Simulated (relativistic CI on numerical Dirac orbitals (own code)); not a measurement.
## Pa⁵⁶⁺: computed level list

Computed by Dirac-Coulomb-Breit CI, KLI orbitals optimised for each configuration, model QED (radiative potential, 1s self-energy scaled to tabulated hydrogen-like ionisation energies), unscaled Slater integrals (own radial code, finite nucleus).

Configurations in the expansion (outside the closed core [Ar] 3d10): 4s²4p⁵, 4s4p⁶, 4s²4p⁴4d, 4s²4p⁴4f, 4s4p⁵4d, 4s4p⁵4f, 4s²4p³4d4f, 4p⁶4d, 4s4p⁴4d², 4p⁶4f, 4s4p⁴4f², 4p⁵4d4f, 4s²4p⁴5s, 4s²4p³4f5s, 4s²4p⁴5p, 4p⁶5s, 4s4p⁴4d5s, 4s²4p⁴5d, 4s4p⁵5s, 4s²4p⁴5f, 4s4p⁵5p, 4s²4p⁴5g, 4p⁵4f5s, 4s4p⁵5d, 4s4p⁵5f, 4s²4p⁴6s, 4s4p⁵5g, 4s²4p³4d², 4s²4p²4d³, 4s²4p²4d²4f, 4s4p³4d³, 4s4p³4d²4f, 4s²4p²4d²5s, 4p⁵4d², 4p⁴4d³, 4p⁴4d²4f, 4p⁴4d²5s, 4p⁵4d5s, 4p⁴4d4f5s, 4p⁴4d5s², 4s²4p³5s², 4s²4p²4d5s², 4s²4p²4f5s², 4s4p³4d5s², 4s4p³4f5s². Double excitations out of closed p, d and f shells are left out; levels of such configurations are missing from the list, as are those of other unlisted configurations, and high levels can miss mixing partners. These lack a partner that the ground configuration has and come out too high: 4s²4p⁴5p, 4s²4p⁴5d, 4s4p⁵5s, 4s²4p⁴5f, 4s4p⁵5p.

The lowest level is 4s²4p⁵ ²P°3/2, with 99 % of that term; Hund's rules for 4s²4p⁵ give ²P° with J = 3/2, in agreement.

```csv
No.,Configuration,Term,J,E (10³ cm⁻¹),%,Landé g,jj configuration (%)
1,4s²4p⁵,²P°,3/2,0.0,99,1.325,4p3/2^3 (99)
2,4p⁴(3P)4d,⁴D,3/2,1704.3,34,1.178,4p3/2^2 4d3/2 (99)
3,4p⁴(3P)4d,⁴D,5/2,1739.4,36,1.173,4p3/2^2 4d3/2 (97)
4,4p⁴(3P)4d,⁴P,1/2,1741.9,50,1.727,4p3/2^2 4d3/2 (98)
5,4p⁴(3P)4d,²F,7/2,1757.6,36,1.106,4p3/2^2 4d3/2 (99)
6,4p⁴(1S)4d,²D,3/2,1852.0,65,0.833,4p3/2^2 4d3/2 (98)
7,4p⁴(1D)4d,²F,7/2,2185.3,48,1.248,4p3/2^2 4d5/2 (99)
8,4p⁴(3P)4d,⁴F,9/2,2196.8,68,1.254,4p3/2^2 4d5/2 (99)
9,4p⁴(3P)4d,²P,1/2,2237.9,59,1.173,4p3/2^2 4d5/2 (97)
10,4s²4p⁵,²P°,1/2,2302.7,99,0.653,4p1/2 4p3/2^4 (99)
11,4p⁴(1S)4d,²D,5/2,2340.3,55,1.208,4p3/2^2 4d5/2 (99)
12,4p⁴(3P)4d,²P,3/2,2398.7,41,1.202,4p3/2^2 4d5/2 (97)
13,4p⁴(3P)4d,²D,5/2,2435.3,57,1.182,4p3/2^2 4d5/2 (95)
14,4p³(2P°)4d²(3F),⁴F°,3/2,3487.6,28,0.885,4p3/2 4d3/2^2 (99)
15,4p³(2P°)4d²(3F),⁴F°,5/2,3524.8,24,0.984,4p3/2 4d3/2^2 (97)
16,4p³(2P°)4d²(3F),⁴D°,1/2,3524.9,47,0.204,4p3/2 4d3/2^2 (98)
17,4p³(2P°)4d²(3F),²G°,7/2,3536.6,24,1.044,4p3/2 4d3/2^2 (97)
18,4s4p⁶,²S,1/2,3567.9,86,1.995,4s (86)
19,4p³(2P°)4d²(1S),²P°,3/2,3637.3,21,1.385,4p3/2 4d3/2^2 (96)
20,4p⁴(3P)4d,⁴D,1/2,3949.0,80,0.186,4p1/2 4p3/2^3 4d3/2 (97)
21,4p³(2P°)4d²(3F),⁴G°,9/2,3962.7,32,1.177,4p3/2 4d3/2 4d5/2 (99)
22,4s²4p³4d²,²F°,7/2,3978.2,23,1.195,4p3/2 4d3/2 4d5/2 (97)
23,4p⁴(3P)4d,⁴F,3/2,4004.9,34,0.928,4p1/2 4p3/2^3 4d3/2 (97)
24,4p³(2P°)4d²(3P),⁴D°,5/2,4025.1,26,1.420,4p3/2 4d3/2 4d5/2 (98)
25,4p³(2P°)4d²(3F),⁴D°,3/2,4030.2,33,1.131,4p3/2 4d3/2 4d5/2 (94)
26,4p³(2D°)4d²(3P),⁴P°,1/2,4030.5,43,1.665,4p3/2 4d3/2 4d5/2 (96)
27,4p³(2P°)4d²(3F),²F°,5/2,4031.6,25,1.076,4p3/2 4d3/2 4d5/2 (93)
28,4p⁴(3P)4d,⁴F,5/2,4043.2,49,0.981,4p1/2 4p3/2^3 4d3/2 (99)
29,4p³(2P°)4d²(1G),²H°,11/2,4043.6,38,1.151,4p3/2 4d3/2 4d5/2 (96)
30,4p⁴(1D)4d,²G,7/2,4054.2,59,1.001,4p1/2 4p3/2^3 4d3/2 (99)
31,4p³(2P°)4d²(1G),²F°,7/2,4057.1,30,1.111,4p3/2 4d3/2 4d5/2 (91)
32,4p³(2P°)4d²(1G),²G°,9/2,4098.9,27,1.069,4p3/2 4d3/2 4d5/2 (68)
33,4p³(2P°)4d²(3F),²G°,7/2,4120.0,18,1.118,4p3/2 4d3/2 4d5/2 (85)
34,4p³(2P°)4d²(3P),²D°,5/2,4141.3,23,1.113,4p3/2 4d3/2 4d5/2 (91)
35,4p³(2P°)4d²(3P),²P°,3/2,4164.5,23,1.220,4p3/2 4d3/2 4d5/2 (95)
36,4p³(2P°)4d²(1G),²F°,5/2,4186.0,30,0.998,4p3/2 4d3/2 4d5/2 (83)
37,4p³(2D°)4d²(3P),⁴F°,3/2,4201.1,24,1.087,4p3/2 4d3/2 4d5/2 (91)
38,4p³(2P°)4d²(3P),²P°,1/2,4225.8,37,0.658,4p3/2 4d3/2 4d5/2 (80)
39,4p⁴(3P)4d,²D,5/2,4234.3,47,1.127,4p1/2 4p3/2^3 4d3/2 (97)
40,4p⁴(1D)4d,²P,3/2,4242.5,42,1.219,4p1/2 4p3/2^3 4d3/2 (96)
41,4p⁴(1D)4d,²S,1/2,4254.2,31,1.750,4p1/2 4p3/2^3 4d3/2 (89)
42,4p⁴(1D)4f,²F°,5/2,4282.1,40,0.994,4p3/2^2 4f5/2 (91)
43,4p⁴(1D)4f,²D°,3/2,4303.1,37,0.881,4p3/2^2 4f5/2 (87)
44,4p⁴(3P)4f,⁴D°,1/2,4337.7,53,0.290,4p3/2^2 4f5/2 (80)
45,4p⁴(3P)4f,⁴F°,7/2,4341.9,42,1.136,4p3/2^2 4f5/2 (64)
46,4p⁴(3P)4f,⁴G°,11/2,4391.4,46,1.215,4p3/2^2 4f7/2 (68)
47,4p⁴(3P)4f,⁴F°,9/2,4416.0,37,1.192,4p3/2^2 4f7/2 (65)
48,4p⁴(3P)4f,²F°,5/2,4430.7,24,1.146,4p3/2^2 4f7/2 (50)
49,4p⁴(3P)4f,²G°,9/2,4432.7,43,1.095,4p3/2^2 4f5/2 (43)
50,4p⁴(3P)4d,⁴D,7/2,4453.3,45,1.300,4p1/2 4p3/2^3 4d5/2 (99)
51,4p⁴(3P)4f,²F°,7/2,4470.5,44,1.142,4p3/2^2 4f7/2 (54)
52,4p⁴(3P)4f,²D°,3/2,4478.2,45,1.048,4p3/2^2 4f7/2 (93)
53,4p⁴(1S)4f,²F°,5/2,4481.3,34,0.998,4p3/2^2 4f5/2 (56)
54,4p⁴(3P)4d,²P,3/2,4497.9,50,1.293,4p1/2 4p3/2^3 4d5/2 (99)
55,4p⁴(1S)4f,²F°,7/2,4517.1,28,1.199,4p3/2^2 4f7/2 (56)
56,4p⁴(3P)4d,²F,5/2,4521.2,46,1.129,4p1/2 4p3/2^3 4d5/2 (99)
57,4p⁴(1D)4d,²G,9/2,4522.1,67,1.174,4p1/2 4p3/2^3 4d5/2 (99)
58,4p⁴(1D)4d,²D,5/2,4552.8,52,1.262,4p1/2 4p3/2^3 4d5/2 (99)
59,4p³(2P°)4d²(3F),⁴G°,11/2,4575.4,25,1.199,4p3/2 4d5/2^2 (65)
60,4p⁴(1D)4d,²F,7/2,4597.4,74,1.145,4p1/2 4p3/2^3 4d5/2 (99)
61,4p³(2P°)4d²(3F),⁴F°,9/2,4619.3,35,1.202,4p3/2 4d5/2^2 (90)
62,4p⁴(3P)4f,²D°,5/2,4631.7,19,1.146,4p3/2 4d5/2^2 (52)
63,4p⁴(1S)4f,²F°,7/2,4633.3,33,1.174,4p3/2^2 4f7/2 (52)
64,4p³(2P°)4d²(1D),²P°,1/2,4663.0,47,0.891,4p3/2 4d5/2^2 (94)
65,4p³(2P°)4d²(1S),²P°,3/2,4731.9,32,1.300,4p3/2 4d5/2^2 (97)
66,4p⁴(3P)4d,²D,3/2,4758.6,64,0.877,4p1/2 4p3/2^3 4d5/2 (94)
67,4p³(2P°)4d²(3F),²D°,5/2,4775.3,22,1.122,4p3/2 4d5/2^2 (86)
68,4p⁴(3P)4d,²P,1/2,4802.9,64,1.120,4p1/2 4p3/2^3 4d5/2 (94)
69,4p³(2P°)4d²(3F),²F°,7/2,4818.4,24,1.135,4p3/2 4d5/2^2 (78)
70,4p³(2P°)4d²(1S),²P°,3/2,4830.6,28,1.242,4p3/2 4d5/2^2 (93)
```

Energies count from the lowest computed level; ° marks odd parity. Percentages are summed over parent terms; the parents shown are those of the largest component, closed shells are left out there. Filled j subshells are mostly left out of the jj labels.

The mean weight of the leading LS term, summed over parents, in these 70 levels is 42 %, and that of the leading jj configuration (from the same eigenvectors) 88 %, so jj coupling describes them better and the LS labels are nominal.

At this charge energies of transitions that change n are usually good to better than 1 %, and those within a shell (Δn = 0) to a few per cent.

LS names give the leading component of a level, which can be under half, so a name can repeat, a term be missing and a line seem to break the LS rules.

Run time: the run behind this took 18 s of wall time on one thread of Intel Xeon Platinum 8375C (Ice Lake). The host was shared with other jobs, which can slow a run.
